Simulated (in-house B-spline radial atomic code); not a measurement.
Radial electron density of neutral einsteinium, [Rn] 5f11 7s2. Computed with a radial B-spline atomic code at the basis-set limit: scalar-relativistic (X2C) RPBE, spin-polarised, spherical fractional occupations, Fermi nucleus of rms radius 5.85048 fm.

One-electron X2C: radii and densities carry no picture-change correction, so inner-shell <1/r> comes out high (for 1s by about 2 % at Z = 33, 5 % at 54, 10 % at 75, 30 % at 118) and <r> low.

Columns: r (bohr), 4πr²n(r) (electrons per bohr), bar.

```
0.000202     10.2 ##
0.000256     13.5 ###
0.000325    17.71 ####
0.000411    22.93 #####
0.000522    29.56 #######
0.000661    37.69 ########
0.000838    47.67 ###########
 0.00106    59.55 #############
 0.00135    73.92 ################
 0.00171     89.9 ####################
 0.00216    107.1 ########################
 0.00274    124.8 ############################
 0.00348    141.3 ###############################
 0.00441    153.9 ##################################
 0.00558    160.3 ###################################
 0.00708    158.5 ###################################
 0.00897      149 #################################
  0.0114    135.6 ##############################
  0.0144    127.1 ############################
  0.0183    132.7 #############################
  0.0232    155.7 ##################################
  0.0294    185.4 #########################################
  0.0372    199.5 ############################################
  0.0472    184.6 #########################################
  0.0598    159.6 ###################################
  0.0758    161.7 ####################################
  0.0961    188.7 ##########################################
   0.122    185.5 #########################################
   0.154      142 ###############################
   0.196    124.4 ###########################
   0.248    143.3 ################################
   0.314    124.7 ############################
   0.398    73.18 ################
   0.505    51.03 ###########
    0.64    48.82 ###########
   0.811     37.3 ########
    1.03    24.03 #####
     1.3     15.8 ###
    1.65    9.181 ##
    2.09    4.252 #
    2.65    1.776 
    3.36   0.9202 
    4.27   0.5402 
    5.41   0.2494 
    6.85  0.08024 
    8.69  0.01581 
      11 0.001614 
      14 7.137e-05
```

On this grid the curve has 4 maxima, near 0.00558, 0.0372, 0.0961, 0.248 bohr.

The 5f up radial function P(r) = rR(r), positive near the nucleus:

```
r (bohr)          P
  0.0183    0.00185
  0.0294   0.008914
  0.0472    0.03776
  0.0758     0.1312
   0.122     0.3365
   0.196     0.5254
   0.314     0.2733
   0.505    -0.5154
   0.811     -1.005
     1.3    -0.7695
    2.09    -0.3498
    3.36    -0.1077
    5.41   -0.02185
    8.69  -0.002284
```

The calculation behind this took 0.46 s of wall time on one thread (processor not recorded).
